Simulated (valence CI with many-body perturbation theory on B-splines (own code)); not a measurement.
## E1 transitions of Th⁸³⁺

Calculated by configuration interaction combined with many-body perturbation theory (CI+MBPT): five valence electrons over a frozen Dirac-Fock core [He], a basis of 9 s, 9 p, 8 d, 6 f, 3 g, 1 h functions for each j, with the one-electron correlation potential Σ1, the two-electron term Σ2, the three-electron term Σ3, Breit, model QED; selected CI, second order for the rest (own B-spline code, finite nucleus).

The last digits are not significant, and no measured levels were compared; by estimate large intervals hold to a few tenths of a per cent, small ones and those within an open d or f shell to about a per cent. Among the levels kept, up to 1300 cm⁻¹ of a level comes from second order outside the variational space, and about a tenth of that is noise between levels of different J, which matters for small intervals.

Lines 51 to 100 of 256 in falling wavelength, among levels below 149690 × 10³ cm⁻¹, chosen from the strongest by gf and those to the six lowest levels. Wavelengths and rates use the calculated energies. Electric multipoles are in the length gauge, E1 and E2 with the static RPA response of the core. Weak lines are less certain than strong ones. Lines between different terms over intervals too small for the method are left out, as are lines whose strength nearly cancels. The highest levels of a list are the least certain.

Levels are named by their leading jj configuration (3d3/2^4 stands for four electrons in 3d with j = 3/2), which in mixed levels can hold well under half, so a name can repeat and another be missing. Letters in brackets count levels of one name in rising energy.

| λ vac (Å) | Upper | Lower | A (s⁻¹) | log gf | Branch % |
| --- | --- | --- | --- | --- | --- |
| 10.50 | (2s^2 2p1/2 2p3/2 3d3/2) J=7/2 | (2s^2 2p1/2 2p3/2 3p1/2) J=5/2 | 7.40e+12 | -0.01 | 5.4 |
| 10.50 | (2s^2 2p1/2 2p3/2 3d3/2) J=3/2 [a] | (2s^2 2p1/2 2p3/2 3p1/2) J=1/2 | 4.11e+12 | -0.57 | 0.3 |
| 10.50 | (2s 2p1/2^2 2p3/2 3d3/2) J=1/2 [a] | (2s 2p1/2^2 2p3/2 3p1/2) J=3/2 [a] | 7.66e+12 | -0.60 | 2.1 |
| 10.48 | (2s^2 2p1/2 2p3/2 3p3/2) J=3/2 [a] | (2s^2 2p1/2 2p3/2 3s) J=5/2 | 1.19e+12 | -1.11 | 6.1 |
| 10.48 | (2s^2 2p1/2 2p3/2 3p3/2) J=1/2 [a] | (2s^2 2p1/2 2p3/2 3s) J=1/2 | 6.99e+12 | -0.64 | 36.7 |
| 10.46 | (2s^2 2p1/2 2p3/2 3d5/2) J=7/2 [b] | (2s 2p1/2^2 2p3/2 3s) J=5/2 | 1.65e+12 | -0.67 | 0.0 |
| 10.46 | (2s 2p1/2^2 2p3/2 3d3/2) J=1/2 [b] | (2s 2p1/2^2 2p3/2 3p1/2) J=1/2 | 6.63e+12 | -0.66 | 0.9 |
| 10.44 | (2s^2 2p1/2 2p3/2 3p3/2) J=7/2 | (2s^2 2p1/2 2p3/2 3s) J=5/2 | 1.10e+13 | 0.16 | 56.1 |
| 10.43 | (2s^2 2p1/2 2p3/2 3p3/2) J=3/2 [a] | (2s^2 2p1/2 2p3/2 3s) J=1/2 | 2.87e+12 | -0.73 | 14.6 |
| 10.41 | (2s^2 2p1/2 2p3/2 3d3/2) J=1/2 [a] | (2s^2 2p1/2 2p3/2 3p1/2) J=1/2 | 6.73e+12 | -0.66 | 0.9 |
| 10.40 | (2s^2 2p1/2 2p3/2 3p3/2) J=5/2 [a] | (2s^2 2p1/2 2p3/2 3s) J=3/2 [a] | 1.09e+13 | 0.03 | 63.5 |
| 10.39 | (2s 2p1/2^2 2p3/2 3p3/2) J=5/2 [a] | (2s 2p1/2^2 2p3/2 3s) J=3/2 [a] | 4.33e+12 | -0.38 | 0.6 |
| 10.35 | (2s 2p1/2^2 2p3/2 3p3/2) J=7/2 | (2s 2p1/2^2 2p3/2 3s) J=5/2 | 8.72e+12 | 0.05 | 1.1 |
| 10.35 | (2s^2 2p1/2 2p3/2 3d3/2) J=5/2 [b] | (2s^2 2p1/2 2p3/2 3p1/2) J=5/2 | 2.55e+12 | -0.61 | 0.1 |
| 10.34 | (2s 2p1/2^2 2p3/2 3p3/2) J=1/2 [a] | (2s 2p1/2^2 2p3/2 3s) J=3/2 [a] | 9.36e+12 | -0.52 | 0.9 |
| 10.32 | (2s^2 2p1/2 2p3/2 3p3/2) J=3/2 [a] | (2s^2 2p1/2 2p3/2 3s) J=3/2 [a] | 1.36e+12 | -1.06 | 6.9 |
| 10.30 | (2s 2p1/2^2 2p3/2 3p3/2) J=3/2 [b] | (2s 2p1/2^2 2p3/2 3s) J=3/2 [b] | 5.07e+12 | -0.49 | 1.0 |
| 10.29 | (2s^2 2p1/2 2p3/2 3d3/2) J=3/2 [b] | (2s^2 2p1/2 2p3/2 3p1/2) J=5/2 | 1.67e+12 | -0.97 | 0.0 |
| 10.28 | (2s^2 2p1/2^2 3p3/2) J=3/2 | (2s^2 2p1/2^2 3s) J=1/2 | 1.16e+13 | -0.13 | 70.2 |
| 10.26 | (2s^2 2p1/2 2p3/2 3p3/2) J=3/2 [b] | (2s^2 2p1/2 2p3/2 3s) J=3/2 [b] | 3.34e+12 | -0.68 | 21.4 |
| 10.24 | (2s 2p1/2^2 2p3/2 3p3/2) J=3/2 [a] | (2s 2p1/2^2 2p3/2 3s) J=5/2 | 1.95e+12 | -0.91 | 0.2 |
| 10.20 | (2s^2 2p1/2 2p3/2 3d3/2) J=3/2 [b] | (2s^2 2p1/2 2p3/2 3p1/2) J=3/2 [a] | 1.25e+12 | -1.11 | 0.0 |
| 10.19 | (2s^2 2p1/2 2p3/2 3p3/2) J=5/2 [b] | (2s^2 2p1/2 2p3/2 3s) J=3/2 [b] | 5.84e+12 | -0.26 | 30.8 |
| 10.18 | (2s 2p1/2^2 2p3/2 3p3/2) J=3/2 [b] | (2s 2p1/2^2 2p3/2 3s) J=1/2 | 6.53e+12 | -0.39 | 1.3 |
| 10.18 | (2s^2 2p1/2 2p3/2 3p3/2) J=3/2 [b] | (2s^2 2p1/2 2p3/2 3s) J=5/2 | 1.18e+12 | -1.13 | 7.6 |
| 10.14 | (2s 2p1/2^2 2p3/2 3p3/2) J=1/2 [b] | (2s 2p1/2^2 2p3/2 3s) J=1/2 | 9.38e+12 | -0.54 | 5.8 |
| 10.14 | (2s^2 2p1/2 2p3/2 3p3/2) J=3/2 [b] | (2s^2 2p1/2 2p3/2 3s) J=1/2 | 3.71e+12 | -0.64 | 23.8 |
| 10.11 | (2s^2 2p1/2 2p3/2 3p3/2) J=5/2 [b] | (2s^2 2p1/2 2p3/2 3s) J=5/2 | 6.08e+12 | -0.25 | 32.1 |
| 10.08 | (2s^2 2p1/2 2p3/2 3d3/2) J=1/2 [b] | (2s^2 2p1/2 2p3/2 3p1/2) J=3/2 [a] | 2.25e+12 | -1.16 | 0.0 |
| 10.06 | (2s 2p1/2^2 2p3/2 3p3/2) J=5/2 [a] | (2s 2p1/2^2 2p3/2 3s) J=5/2 | 6.24e+12 | -0.25 | 0.9 |
| 10.03 | (2s^2 2p1/2 2p3/2 3p3/2) J=3/2 [b] | (2s^2 2p1/2 2p3/2 3s) J=3/2 [a] | 4.13e+12 | -0.60 | 26.5 |
| 9.926 | (2s^2 2p1/2 2p3/2 3p3/2) J=1/2 [b] | (2s^2 2p1/2 2p3/2 3s) J=3/2 [b] | 1.01e+13 | -0.53 | 38.3 |
| 9.810 | (2s^2 2p1/2 2p3/2 3p3/2) J=1/2 [b] | (2s^2 2p1/2 2p3/2 3s) J=1/2 | 3.25e+12 | -1.03 | 12.4 |
| 9.676 | (2s 2p1/2^2 2p3/2 3p3/2) J=5/2 [b] | (2s 2p1/2^2 2p3/2 3s) J=3/2 [a] | 1.21e+12 | -0.99 | 0.2 |
| 4.099 | (2s^2 2p3/2^3) J=3/2 | (2s 2p1/2^2 2p3/2^2) J=1/2 | 9.00e+10 | -3.04 | 7.6 |
| 3.916 | (2s^2 2p3/2^3) J=3/2 | (2s 2p1/2^2 2p3/2^2) J=5/2 | 1.06e+11 | -3.01 | 8.9 |
| 3.130 | (2s 2p1/2 2p3/2^3) J=3/2 [a] | (2s^2 2p1/2 2p3/2^2) J=1/2 | 5.62e+11 | -2.48 | 0.8 |
| 3.086 | (2s 2p1/2^2 2p3/2^2) J=5/2 | (2s^2 2p1/2^2 2p3/2) J=3/2 | 2.23e+13 | -0.72 | 99.6 |
| 3.072 | (2s 2p1/2 2p3/2^3) J=3/2 [a] | (2s^2 2p1/2 2p3/2^2) J=5/2 | 2.31e+12 | -1.88 | 3.2 |
| 3.055 | (2s 2p1/2 2p3/2^3) J=3/2 [a] | (2s^2 2p1/2 2p3/2^2) J=3/2 | 6.87e+13 | -0.41 | 95.3 |
| 3.039 | (2s 2p1/2 2p3/2^3) J=5/2 | (2s^2 2p1/2 2p3/2^2) J=5/2 | 6.68e+13 | -0.26 | 93.4 |
| 3.023 | (2s 2p1/2 2p3/2^3) J=1/2 | (2s^2 2p1/2 2p3/2^2) J=1/2 | 4.77e+13 | -0.88 | 27.3 |
| 3.023 | (2s 2p1/2 2p3/2^3) J=5/2 | (2s^2 2p1/2 2p3/2^2) J=3/2 | 4.49e+12 | -1.43 | 6.3 |
| 3.020 | (2s 2p1/2 2p3/2^3) J=3/2 [b] | (2s^2 2p1/2 2p3/2^2) J=1/2 | 4.51e+13 | -0.61 | 26.0 |
| 3.018 | (2p1/2^2 2p3/2^3) J=3/2 | (2s 2p1/2^2 2p3/2^2) J=3/2 | 1.41e+14 | -0.11 | 66.0 |
| 3.017 | (2s 2p1/2^2 2p3/2 3p3/2) J=5/2 [b] | (2s^2 2p1/2^2 3p3/2) J=3/2 | 9.11e+13 | -0.13 | 15.7 |
| 3.017 | (2p1/2 2p3/2^4) J=1/2 | (2s 2p1/2 2p3/2^3) J=3/2 [b] | 1.92e+14 | -0.28 | 66.4 |
| 3.017 | (2p1/2^2 2p3/2^3) J=3/2 | (2s 2p1/2^2 2p3/2^2) J=1/2 | 3.39e+13 | -0.73 | 15.8 |
| 3.014 | (2p1/2 2p3/2^4) J=1/2 | (2s 2p1/2 2p3/2^3) J=1/2 | 9.31e+13 | -0.60 | 32.3 |
| 3.011 | (2s 2p1/2^2 2p3/2 3d3/2) J=3/2 [b] | (2s^2 2p1/2^2 3d3/2) J=3/2 | 9.44e+13 | -0.29 | 16.4 |

Time and hardware: the calculation behind this needed 2.7 min on one thread of Arm Neoverse V1. The host was shared with other jobs, which can slow a run.
